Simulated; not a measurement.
CuBr2(NCMe)2 (C4H6Br2CuN2). Total charge 0; doublet. Geometry PBE-D4/def2-SVP, basis def2-TZVP.

Cartesian coordinates in Å:
```
Cu 0.355 -0.939 -0.800
Br 2.436 -1.603 -1.674
N 1.042 -0.496 1.065
C 1.762 -0.533 1.984
C 2.704 -0.614 3.084
H 3.603 -1.177 2.756
H 2.249 -1.139 3.948
H 3.016 0.401 3.404
Br -0.931 -2.635 -1.805
N -1.001 0.549 -1.095
C -1.927 1.078 -1.571
C -3.096 1.666 -2.198
H -3.751 2.140 -1.440
H -3.667 0.871 -2.719
H -2.793 2.433 -2.939
```

```json
{"run": "A", "HOMO (eV)": "-8.79", "LUMO (eV)": "-1.63"}
{"run": "B", "HOMO (eV)": "-5.35", "LUMO (eV)": "-4.43"}
{"run": "C", "HOMO (eV)": "-6.18", "LUMO (eV)": "-3.48"}
{"run": "D", "HOMO (eV)": "-5.13", "LUMO (eV)": "-4.48"}
```

LC-ωPBE has ω = 0.4 bohr⁻¹.

HOMO and LUMO are taken over both spins.

Problem. The runs used LC-ωPBE, PBE, PBE0, r2SCAN. Estimate which is which.

Solution. A LC-ωPBE (range-separated); B r2SCAN (0 % exact exchange); C PBE0 (25 % exact exchange); D PBE (0 % exact exchange). Exact exchange lowers occupied and raises empty levels; among semilocal functionals meta-GGAs tend to open the gap a little, and such runs are hard to tell apart. The gap grows from 0.65 eV (PBE) to 7.17 eV (LC-ωPBE).

Timing: 4 timed runs behind this (inputs of 15 atoms) needed 13 to 51 s of wall time each, on 4 threads of Arm Neoverse V2. Among them: PBE-D4/def2-TZVP single point, 13 s; LC-wPBE/def2-TZVP single point, 51 s. This isn't a like-for-like benchmark. The hosts were shared, and the program was a development build.
